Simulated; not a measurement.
An input meant for TiCp2(OMe) (C11H13OTi) (charge 0, doublet; with a point charge).

Other settings, tried on TiCp2(OMe) (C₁₁H₁₃OTi).

```yaml
crystal:
  periodic: [false, false, false]
  atoms:
    - {symbol: Ti, position_ang: [0.012080, -0.003992, -0.131871]}
    - {symbol: C, position_ang: [0.533352, 0.494245, 2.150498]}
    - {symbol: C, position_ang: [-0.020691, -0.808349, 2.122413]}
    - {symbol: C, position_ang: [-1.360585, -0.712207, 1.658556]}
    - {symbol: C, position_ang: [-1.635616, 0.663441, 1.426154]}
    - {symbol: C, position_ang: [-0.457321, 1.409831, 1.703340]}
    - {symbol: H, position_ang: [1.561180, 0.746957, 2.414763]}
    - {symbol: H, position_ang: [0.506158, -1.733287, 2.361383]}
    - {symbol: H, position_ang: [-2.060361, -1.539633, 1.534269]}
    - {symbol: H, position_ang: [-2.582333, 1.074366, 1.077313]}
    - {symbol: H, position_ang: [-0.344898, 2.491631, 1.621093]}
    - {symbol: C, position_ang: [0.171657, -0.070287, -2.488027]}
    - {symbol: C, position_ang: [-0.048900, 1.285078, -2.127345]}
    - {symbol: C, position_ang: [-1.358388, 1.377712, -1.578312]}
    - {symbol: C, position_ang: [-1.930615, 0.083282, -1.581453]}
    - {symbol: C, position_ang: [-0.978714, -0.822150, -2.128190]}
    - {symbol: H, position_ang: [1.100748, -0.479537, -2.882078]}
    - {symbol: H, position_ang: [0.651990, 2.109836, -2.263102]}
    - {symbol: H, position_ang: [-1.826705, 2.285478, -1.195454]}
    - {symbol: H, position_ang: [-2.917809, -0.182787, -1.201572]}
    - {symbol: H, position_ang: [-1.118051, -1.894720, -2.269979]}
    - {symbol: O, position_ang: [1.702098, -0.689889, -0.237459]}
    - {symbol: C, position_ang: [2.844314, -1.165201, 0.373888]}
    - {symbol: H, position_ang: [2.755946, -1.201322, 1.481141]}
    - {symbol: H, position_ang: [3.718218, -0.528649, 0.132572]}
    - {symbol: H, position_ang: [3.083247, -2.189858, 0.027457]}
basis:
  gaussian: {orbitals: def2-mTZVPP, fitting: {mean_field: cc-pVTZ-jkfit}, point_charges: [{charge: 1.00, position_ang: [7.297, -0.089, 0.597]}]}
magnetization: {spin_polarized: true, initial_magnetization: 1}
hamiltonian: {xc: {name: PBE-QIDH}}
scf: {lower_state_search: off}
output: {forces: true}
```

```sh
$ dft run in.yaml --threads 2 --pin off --events-out ev --progress --plain --max-ram 32768MiB --backend cuda --devices 0, --max-vram 18GiB
```

Output, abridged:

```
Functional definition: PBE-QIDH
Error: [file] the basis set cc-pVTZ-JKFIT has no functions for Ti
```

Hardware: 2 threads of AMD EPYC 7R13 on a shared host and a share (18 GiB) of an NVIDIA H100 80GB HBM3. Wall time 6 s.
